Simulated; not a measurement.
Reactions of CH6BNTe (`CB(N)[TeH]`).

Computed with an electronic-structure code on PBE0-D4/def2-TZVP structures; ΔE is electronic, products minus reactants. CCSD(T)/CBS adds triple-zeta CCSD(T) − MP2 to the extrapolated MP2 energy (def2 sets, frozen cores). This one scheme is used for every species, atoms too. DFT in def2-TZVPP. B3LYP here is the variant with VWN-RPA as its local correlation; programs differ in this. Open shells (•) are unrestricted, without spin–orbit coupling. Spin–orbit coupling would lower the free atoms: a little for B, C; strongly for Te. Elements past krypton have def2 core potentials. For Te outer-core shells are correlated without core-valence functions, so the limit isn't a true one: a few kJ/mol of doubt a bond, and 10 to 20 or more in all where bonds break to atoms. One conformer a species, not always the lowest.

| reaction | B3LYP-D4 (kJ/mol) | PBE-D4 (kJ/mol) |
| --- | --- | --- |
| `CB(N)[TeH]` + PH₃ → `CB(N)P` + H₂Te | 36 | 34 |
| `CB(N)[TeH]` + HCl → `CB(N)Cl` + H₂Te | -47 | -43 |
| `CB(N)[TeH]` + H₂ → H₂Te + `CBN` | 25 | 33 |
| `CB(N)[TeH]` → B• + C• + 6 H• + N• + Te• | 3570 | 3628 |
| `CB(N)[TeH]` + H₂ → `CB[TeH]` + NH₃ | 94 | 93 |
| `CB(N)[TeH]` + CH₃NH₂ → `CNB(C)N` + H₂Te | -45 | -37 |
| `CB(N)[TeH]` + CH₃SH → `CSB(C)N` + H₂Te | -18 | -17 |

(1) Give the CCSD(T)/CBS values in the same order. (Best estimate.)

Largest T1 diagnostic: 0.014, for B•.

Results:

(1) The program gave: 42, -39, 34, 3557, 92, -36, -12 kJ/mol.

Wall times of runs on species here (2 to 14 atoms): PBE-D4/def2-TZVPP single point (14 runs), 0.1 to 3.4 s each; B3LYP-D4/def2-TZVPP single point (14 runs), 0.1 to 6.5 s each; PBE0-D4/def2-TZVP relaxation (14 runs), 0.15 to 34 s each; PBE0-D4/def2-TZVP vibrational analysis (11 runs), 0.15 s to 2.8 min each. They ran on 2 to 4 threads of various AMD EPYC, Arm Neoverse and Intel Xeon processors (where recorded). Some hosts were shared, and the program was a development build.
